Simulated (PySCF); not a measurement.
PySCF input file for H4Si2, SMILES [SiH][SiH3] (connectivity only; charge and spin as stated), neutral, multiplicity 1, PBE0/def2-TZVPD. The structure is a stationary point at ωB97X-D3(BJ)/def2-TZVP. The isomer is the one that the SMILES or the coordinates give; other isomers of the formula were not compared.

```python
import numpy as np
from pyscf import gto, scf, dft, lo
from pyscf.data import radii
from pyscf.prop.polarizability import rks as pol

mol = gto.M(
    atom='''
    Si   -0.00361626   -1.06031675   -0.00000000
    Si   -0.10861845    1.30545698    0.00000000
    H     0.74333681   -1.51156390   -1.20739455
    H    -1.32690450   -1.73667694    0.00000000
    H     0.74333681   -1.51156390    1.20739456
    H     1.41151681    1.32784144    0.00000000
    ''',
    basis='def2-TZVPD',
    charge=0,
    spin=0,
    symmetry=True,
    max_memory=1600,
    verbose=4,
)
mf = dft.RKS(mol, xc='pbe0').density_fit(auxbasis='def2-universal-jkfit')
mf.grids.level = 3
mf.conv_tol = 1e-10
mf.max_cycle = 100
mf.kernel()
mf.analyze()

dm = mf.make_rdm1()
dma, dmb = (dm[0], dm[1]) if dm.ndim == 3 else (dm / 2, dm / 2)
S, Zs, sl = mol.intor('int1e_ovlp'), mol.atom_charges(), mol.aoslice_by_atom()[:, 2:]
def atom_sum(d, blocks=sl):
    return np.array([d[p0:p1].sum() for p0, p1 in blocks])
pop = {'Mulliken': (atom_sum(np.diag(dma @ S)), atom_sum(np.diag(dmb @ S)))}
for name, c in (('lowdin', lo.orth_ao(mol, 'lowdin', pre_orth_ao=None)), ('meta_lowdin', lo.orth_ao(mol, 'meta_lowdin'))):
    c = S @ c
    pop[name] = (atom_sum(np.diag(c.T @ dma @ c)), atom_sum(np.diag(c.T @ dmb @ c)))
orbo = mf.mo_coeff[:, mf.mo_occ > 0]
c = S @ lo.vec_lowdin(lo.iao.iao(mol, orbo), S)
ref = lo.iao.reference_mol(mol).aoslice_by_atom()[:, 2:]
pop['IAO'] = (atom_sum(np.diag(c.T @ dma @ c), ref), atom_sum(np.diag(c.T @ dmb @ c), ref))
for name, (a, b) in pop.items():
    print(name, 'charges', (Zs - a - b).round(4), 'spin', (a - b).round(4))
PS, RS = (dma + dmb) @ S, (dma - dmb) @ S
mayer = np.array([[(PS[a:b, c:d] * PS[c:d, a:b].T + RS[a:b, c:d] * RS[c:d, a:b].T).sum() for c, d in sl] for a, b in sl])
c = S @ lo.orth_ao(mol, 'lowdin', pre_orth_ao=None)
wa, wb = c.T @ dma @ c, c.T @ dmb @ c
wiberg = np.array([[2 * (wa[a:b, e:f]**2 + wb[a:b, e:f]**2).sum() for e, f in sl] for a, b in sl])
for i in range(mol.natm):
    for j in range(i):
        if max(mayer[i, j], wiberg[i, j]) > 0.1:
            print(f'bond order {mol.atom_symbol(j)}{j + 1}-{mol.atom_symbol(i)}{i + 1}: Mayer {mayer[i, j]:.3f}, Wiberg (Lowdin) {wiberg[i, j]:.3f}')
# multipoles about the centre of nuclear charge
Zn = np.array([gto.charge(mol.atom_pure_symbol(i)) for i in range(mol.natm)])
O = Zn @ mol.atom_coords() / Zn.sum()
R = mol.atom_coords() - O
with mol.with_common_orig(O):
    r, rr = mol.intor('int1e_r'), mol.intor('int1e_rr').reshape(3, 3, mol.nao, mol.nao)
dip = (Zs @ R - np.einsum('xij,ij->x', r, dma + dmb)) * 2.541746473
q2 = np.einsum('a,ax,ay->xy', Zs, R, R) - np.einsum('xyij,ij->xy', rr, dma + dmb)
quad = (1.5 * q2 - 0.5 * np.trace(q2) * np.eye(3)) * 1.3450342
print('dipole / D', dip.round(4), 'traceless quadrupole (Buckingham) / D A', quad.round(4))
# charges fitted to the electrostatic potential on shells of 1.4 to 2.0 van der Waals radii
rv = radii.VDW[Zn]
leb = dft.LebedevGrid.MakeAngularGrid(50)[:, :3]
pts = np.vstack([p for s in (1.4, 1.6, 1.8, 2.0) for i in range(mol.natm) for p in [mol.atom_coord(i) + s * rv[i] * leb]
                 for p in [p[(np.linalg.norm(p[:, None] - mol.atom_coords(), axis=2) >= s * rv - 1e-6).all(1)]]])
A = 1 / np.linalg.norm(pts[:, None] - mol.atom_coords(), axis=2)
V = A @ Zs - np.hstack([np.einsum('gij,ij->g', mol.intor('int1e_grids', grids=p), dma + dmb) for p in np.array_split(pts, 40)])
n = mol.natm
esp = np.linalg.solve(np.block([[A.T @ A, np.ones((n, 1))], [np.ones((1, n)), np.zeros((1, 1))]]), np.r_[A.T @ V, mol.charge])[:n]
print('ESP charges', esp.round(4))
p = pol.Polarizability(mf)
p.max_cycle_cphf = 60
try:
    alpha = p.polarizability()
except RuntimeError as err:
    print('polarisability failed:', err)
```

Program output:

```
PySCF version 2.14.0

[INPUT] verbose = 4
[INPUT] num. atoms = 6
[INPUT] num. electrons = 32
[INPUT] charge = 0
[INPUT] spin (= nelec alpha-beta = 2S) = 0
[INPUT] symmetry True subgroup None
[INPUT] Mole.unit = angstrom
[INPUT] Symbol           X                Y                Z      unit          X                Y                Z       unit  Magmom
[INPUT]  1 Si    -0.003616260000  -1.060316750000   0.000000000000 AA   -0.006833740995  -2.003708262789   0.000000000000 Bohr   0.0
[INPUT]  2 Si    -0.108618450000   1.305456980000   0.000000000000 AA   -0.205259122575   2.466956159602   0.000000000000 Bohr   0.0
[INPUT]  3 H      0.743336810000  -1.511563900000  -1.207394550000 AA    1.404702989208  -2.856441790779  -2.281645023792 Bohr   0.0
[INPUT]  4 H     -1.326904500000  -1.736676940000   0.000000000000 AA   -2.507486098453  -3.281843783448   0.000000000000 Bohr   0.0
[INPUT]  5 H      0.743336810000  -1.511563900000   1.207394560000 AA    1.404702989208  -2.856441790779   2.281645042690 Bohr   0.0
[INPUT]  6 H      1.411516810000   1.327841440000   0.000000000000 AA    2.667380191120   2.509256658448   0.000000000000 Bohr   0.0

nuclear repulsion = 74.3125246756964
point group symmetry = Cs
symmetry origin: [-5.90539437e-10 -4.72431540e-09  5.90539409e-10]
symmetry axis x: [ 1.00000000e+00 -2.91428280e-09  3.52642308e-09]
symmetry axis y: [-2.91428280e-09 -1.00000000e+00  3.28371627e-10]
symmetry axis z: [-3.52642307e-09  3.28371628e-10  1.00000000e+00]
num. orbitals of irrep A' = 81
num. orbitals of irrep A" = 41
number of shells = 50
number of NR pGTOs = 182
number of NR cGTOs = 122
basis = def2-TZVPD
ecp = {}


[settings echo left out]
init E= -580.836755286978
HOMO (A') = -0.226389940172149  LUMO (A") = -0.145905052635513  gap/eV = 2.19011
cycle= 1 E= -581.064770815597  delta_E= -0.228  |g|= 0.158  |ddm|= 1.65
HOMO (A') = -0.253791765326461  LUMO (A") = -0.138250034694451  gap/eV = 3.14405
cycle= 2 E= -581.068371042173  delta_E= -0.0036  |g|=  0.1  |ddm|= 0.365
HOMO (A') = -0.240933713906166  LUMO (A") = -0.121713695815609  gap/eV = 3.24414
cycle= 3 E= -581.071461250557  delta_E= -0.00309  |g|= 0.02  |ddm|= 0.14
HOMO (A') = -0.243994109920369  LUMO (A") = -0.124399751345168  gap/eV = 3.25433
cycle= 4 E= -581.071586590728  delta_E= -0.000125  |g|= 0.00376  |ddm|= 0.0263
HOMO (A') = -0.244306648866045  LUMO (A") = -0.124491944378917  gap/eV = 3.26032
cycle= 5 E= -581.071589309885  delta_E= -2.72e-06  |g|= 0.00069  |ddm|= 0.00514
HOMO (A') = -0.244143209413604  LUMO (A") = -0.124351027669527  gap/eV = 3.25971
cycle= 6 E= -581.071589487525  delta_E= -1.78e-07  |g|= 0.0002  |ddm|= 0.0014
HOMO (A') = -0.244151598591053  LUMO (A") = -0.124364141100811  gap/eV = 3.25958
cycle= 7 E= -581.071589503343  delta_E= -1.58e-08  |g|= 3.06e-05  |ddm|= 0.000281
HOMO (A') = -0.244154426284867  LUMO (A") = -0.124366314288136  gap/eV = 3.25960
cycle= 8 E= -581.071589503753  delta_E= -4.1e-10  |g|= 9.85e-06  |ddm|= 5.49e-05
HOMO (A') = -0.244154792601737  LUMO (A") = -0.124366378445425  gap/eV = 3.25961
cycle= 9 E= -581.071589503795  delta_E= -4.29e-11  |g|= 1.73e-06  |ddm|= 1.4e-05
HOMO (A') = -0.244154865776713  LUMO (A") = -0.12436655834382  gap/eV = 3.25961
Extra cycle  E= -581.071589503795  delta_E= 1.14e-13  |g|= 1.36e-06  |ddm|= 3.68e-06
converged SCF energy = -581.071589503795
**** SCF Summaries ****
Total Energy =                        -581.071589503795281
Nuclear Repulsion Energy =              74.312524675696423
One-electron Energy =                 -952.715184272074112
Two-electron Energy =                  297.331070092582365
Two-electron Coulomb Energy =          340.321019028034414
DFT Exchange-Correlation Energy =      -42.989948935452041
HOMO-LUMO gap [eV] =                     3.259605874238866
Wave-function symmetry = A'
occupancy for each irrep:     A'   A"
                              13    3
**** MO energy ****
MO #1 (A' #1), energy= -66.2752244189443 occ= 2
MO #2 (A' #2), energy= -66.233329957963 occ= 2
MO #3 (A' #3), energy= -5.35210104587165 occ= 2
MO #4 (A' #4), energy= -5.3173942087997 occ= 2
MO #5 (A" #1), energy= -3.69115992588094 occ= 2
MO #6 (A' #5), energy= -3.68243484708427 occ= 2
MO #7 (A' #6), energy= -3.68040962729689 occ= 2
MO #8 (A" #2), energy= -3.65085148479275 occ= 2
MO #9 (A' #7), energy= -3.65077747037201 occ= 2
MO #10 (A' #8), energy= -3.65026295379938 occ= 2
MO #11 (A' #9), energy= -0.572601985294105 occ= 2
MO #12 (A' #10), energy= -0.485146432665077 occ= 2
MO #13 (A" #3), energy= -0.363575533125957 occ= 2
MO #14 (A' #11), energy= -0.361939036417713 occ= 2
MO #15 (A' #12), energy= -0.309459526199694 occ= 2
MO #16 (A' #13), energy= -0.244154865776713 occ= 2
MO #17 (A" #4), energy= -0.12436655834382 occ= 0
MO #18 (A' #14), energy= 0.00240295680655686 occ= 0
MO #19 (A' #15), energy= 0.00924502985299476 occ= 0
MO #20 (A" #5), energy= 0.0313522758033322 occ= 0
MO #21 (A' #16), energy= 0.0325033702462123 occ= 0
MO #22 (A' #17), energy= 0.0403984850057277 occ= 0
[...]
MO #80 (A' #53), energy= 1.13559691198379 occ= 0
MO #81 (A' #54), energy= 1.15672085316639 occ= 0
MO #82 (A" #28), energy= 1.16025900014387 occ= 0
MO #83 (A' #55), energy= 1.19694605569506 occ= 0
MO #84 (A" #29), energy= 1.20369111811875 occ= 0
MO #85 (A' #56), energy= 1.2103305080965 occ= 0
MO #86 (A" #30), energy= 1.22314516021288 occ= 0
MO #87 (A' #57), energy= 1.22671457447158 occ= 0
MO #88 (A' #58), energy= 1.24700594164387 occ= 0
MO #89 (A" #31), energy= 1.30272280056475 occ= 0
MO #90 (A' #59), energy= 1.31495501884918 occ= 0
MO #91 (A' #60), energy= 1.39329437130868 occ= 0
MO #92 (A' #61), energy= 1.48218737704356 occ= 0
MO #93 (A" #32), energy= 1.53703418888167 occ= 0
MO #94 (A' #62), energy= 1.5397284733729 occ= 0
MO #95 (A' #63), energy= 1.59782724865438 occ= 0
MO #96 (A" #33), energy= 1.62285459406239 occ= 0
MO #97 (A' #64), energy= 1.67659406220284 occ= 0
MO #98 (A" #34), energy= 1.88441218956858 occ= 0
MO #99 (A' #65), energy= 1.90350317689753 occ= 0
MO #100 (A' #66), energy= 1.91192778972663 occ= 0
MO #101 (A" #35), energy= 1.91871737890421 occ= 0
MO #102 (A' #67), energy= 1.97868810338041 occ= 0
MO #103 (A" #36), energy= 2.02434926175987 occ= 0
MO #104 (A' #68), energy= 2.02768957210398 occ= 0
MO #105 (A" #37), energy= 2.05226513073432 occ= 0
MO #106 (A' #69), energy= 2.11189584344633 occ= 0
MO #107 (A' #70), energy= 2.41831302790774 occ= 0
MO #108 (A' #71), energy= 2.45494931943032 occ= 0
MO #109 (A" #38), energy= 2.5337032117217 occ= 0
MO #110 (A' #72), energy= 2.55830220770544 occ= 0
MO #111 (A' #73), energy= 2.78252351153701 occ= 0
MO #112 (A' #74), energy= 2.90715236694574 occ= 0
MO #113 (A" #39), energy= 2.96050941006367 occ= 0
MO #114 (A' #75), energy= 2.98189552475315 occ= 0
MO #115 (A" #40), energy= 6.10356410764625 occ= 0
MO #116 (A' #76), energy= 6.26420224486066 occ= 0
MO #117 (A" #41), energy= 6.32880262965645 occ= 0
MO #118 (A' #77), energy= 6.32909977349358 occ= 0
MO #119 (A' #78), energy= 6.34022545519036 occ= 0
MO #120 (A' #79), energy= 6.40596252921968 occ= 0
MO #121 (A' #80), energy= 10.0158365932048 occ= 0
MO #122 (A' #81), energy= 10.6964373475451 occ= 0
 ** Mulliken pop on meta-lowdin orthogonal AOs  **
 ** Mulliken pop  **
pop of  0 Si 1s           1.99999
pop of  0 Si 2s           1.99972
pop of  0 Si 3s           1.12464
pop of  0 Si 4s           0.00362
pop of  0 Si 5s           0.00081
pop of  0 Si 6s           0.00026
pop of  0 Si 2px          1.99988
pop of  0 Si 2py          1.99988
pop of  0 Si 2pz          1.99988
pop of  0 Si 3px          0.85387
pop of  0 Si 3py          0.91545
pop of  0 Si 3pz          0.86486
pop of  0 Si 4px          0.00565
pop of  0 Si 4py          0.00564
pop of  0 Si 4pz          0.00542
pop of  0 Si 5px          0.00060
pop of  0 Si 5py          0.00017
pop of  0 Si 5pz          0.00023
pop of  0 Si 6px          0.00003
pop of  0 Si 6py          0.00002
pop of  0 Si 6pz          0.00003
pop of  0 Si 3dxy         0.00529
pop of  0 Si 3dyz         0.00055
pop of  0 Si 3dz^2        0.00593
pop of  0 Si 3dxz         0.00634
pop of  0 Si 3dx2-y2      0.00721
pop of  0 Si 4dxy         0.00192
pop of  0 Si 4dyz         0.00080
pop of  0 Si 4dz^2        0.00100
pop of  0 Si 4dxz         0.00106
pop of  0 Si 4dx2-y2      0.00062
pop of  0 Si 5dxy         0.00045
pop of  0 Si 5dyz         0.00018
pop of  0 Si 5dz^2        0.00026
pop of  0 Si 5dxz         0.00025
pop of  0 Si 5dx2-y2      0.00014
pop of  0 Si 4f-3         0.00116
pop of  0 Si 4f-2         0.00002
pop of  0 Si 4f-1         0.00050
pop of  0 Si 4f+0         0.00002
pop of  0 Si 4f+1         0.00086
pop of  0 Si 4f+2         0.00008
pop of  0 Si 4f+3         0.00019
pop of  1 Si 1s           1.99999
pop of  1 Si 2s           1.99973
pop of  1 Si 3s           1.68615
pop of  1 Si 4s           0.00696
pop of  1 Si 5s           0.00022
pop of  1 Si 6s           0.00008
pop of  1 Si 2px          1.99990
pop of  1 Si 2py          1.99990
pop of  1 Si 2pz          1.99981
pop of  1 Si 3px          1.04050
pop of  1 Si 3py          1.08748
pop of  1 Si 3pz          0.02528
pop of  1 Si 4px          0.00511
pop of  1 Si 4py          0.00328
pop of  1 Si 4pz          0.00081
pop of  1 Si 5px          0.00026
pop of  1 Si 5py          0.00011
pop of  1 Si 5pz          0.00008
pop of  1 Si 6px          0.00005
pop of  1 Si 6py          0.00003
pop of  1 Si 6pz          0.00000
pop of  1 Si 3dxy         0.00218
pop of  1 Si 3dyz         0.00018
pop of  1 Si 3dz^2        0.01076
pop of  1 Si 3dxz         0.00015
pop of  1 Si 3dx2-y2      0.01421
pop of  1 Si 4dxy         0.00055
pop of  1 Si 4dyz         0.00051
pop of  1 Si 4dz^2        0.00014
pop of  1 Si 4dxz         0.00004
pop of  1 Si 4dx2-y2      0.00095
pop of  1 Si 5dxy         0.00015
pop of  1 Si 5dyz         0.00014
pop of  1 Si 5dz^2        0.00005
pop of  1 Si 5dxz         0.00000
pop of  1 Si 5dx2-y2      0.00041
pop of  1 Si 4f-3         0.00027
pop of  1 Si 4f-2         0.00005
pop of  1 Si 4f-1         0.00020
pop of  1 Si 4f+0         0.00000
pop of  1 Si 4f+1         0.00018
pop of  1 Si 4f+2         0.00000
pop of  1 Si 4f+3         0.00029
pop of  2 H 1s            1.05837
pop of  2 H 2s            0.00312
pop of  2 H 3s            0.00053
pop of  2 H 2px           0.00100
pop of  2 H 2py           0.00064
pop of  2 H 2pz           0.00187
pop of  2 H 3px           0.00061
pop of  2 H 3py           0.00062
pop of  2 H 3pz           0.00059
pop of  3 H 1s            1.07462
pop of  3 H 2s            0.00299
pop of  3 H 3s            0.00058
pop of  3 H 2px           0.00241
pop of  3 H 2py           0.00087
pop of  3 H 2pz           0.00035
pop of  3 H 3px           0.00073
pop of  3 H 3py           0.00070
pop of  3 H 3pz           0.00074
pop of  4 H 1s            1.05837
pop of  4 H 2s            0.00312
pop of  4 H 3s            0.00053
pop of  4 H 2px           0.00100
pop of  4 H 2py           0.00064
pop of  4 H 2pz           0.00187
pop of  4 H 3px           0.00061
pop of  4 H 3py           0.00062
pop of  4 H 3pz           0.00059
pop of  5 H 1s            1.06922
pop of  5 H 2s            0.00321
pop of  5 H 3s            0.00107
pop of  5 H 2px           0.00264
pop of  5 H 2py           0.00062
pop of  5 H 2pz           0.00001
pop of  5 H 3px           0.00115
pop of  5 H 3py           0.00076
pop of  5 H 3pz           0.00001
 [note: PySCF takes these on meta-Lowdin orbitals]
 ** Mulliken atomic charges  **
charge of    0Si =      0.18451
charge of    1Si =      0.11284
charge of    2H =     -0.06734
charge of    3H =     -0.08399
charge of    4H =     -0.06734
charge of    5H =     -0.07868
Dipole moment(X, Y, Z, Debye):  0.14687,  0.08993,  0.00000
Mulliken charges [-0.006  -0.0197  0.0086 -0.0083  0.0086  0.0169] spin [0. 0. 0. 0. 0. 0.]
lowdin charges [ 0.2411  0.3954 -0.1287 -0.1414 -0.1287 -0.2377] spin [0. 0. 0. 0. 0. 0.]
meta_lowdin charges [ 0.1845  0.1128 -0.0673 -0.084  -0.0673 -0.0787] spin [0. 0. 0. 0. 0. 0.]
IAO charges [ 0.2684  0.1395 -0.0949 -0.1109 -0.0949 -0.1073] spin [0. 0. 0. 0. 0. 0.]
bond order Si1-Si2: Mayer 0.927, Wiberg (Lowdin) 1.395
bond order Si1-H3: Mayer 0.900, Wiberg (Lowdin) 0.968
bond order Si2-H3: Mayer 0.032, Wiberg (Lowdin) 0.164
bond order Si1-H4: Mayer 0.927, Wiberg (Lowdin) 0.993
bond order Si2-H4: Mayer 0.014, Wiberg (Lowdin) 0.139
bond order H3-H4: Mayer 0.013, Wiberg (Lowdin) 0.130
bond order Si1-H5: Mayer 0.900, Wiberg (Lowdin) 0.968
bond order Si2-H5: Mayer 0.032, Wiberg (Lowdin) 0.164
bond order H3-H5: Mayer 0.010, Wiberg (Lowdin) 0.125
bond order H4-H5: Mayer 0.013, Wiberg (Lowdin) 0.130
bond order Si1-H6: Mayer 0.018, Wiberg (Lowdin) 0.274
bond order Si2-H6: Mayer 0.941, Wiberg (Lowdin) 1.228
dipole / D [0.1469 0.0899 0.    ] traceless quadrupole (Buckingham) / D A [[-1.3356  1.3083  0.    ]
 [ 1.3083 -3.6911 -0.    ]
 [ 0.     -0.      5.0267]]
ESP charges [ 0.4686 -0.0551 -0.1152 -0.1554 -0.1152 -0.0277]
Isotropic polarizability 67.8747631651
Polarizability anisotropy 30.8295371587
```

The calculation finished and met its thresholds.

Cost: around 18 core-seconds (rough).
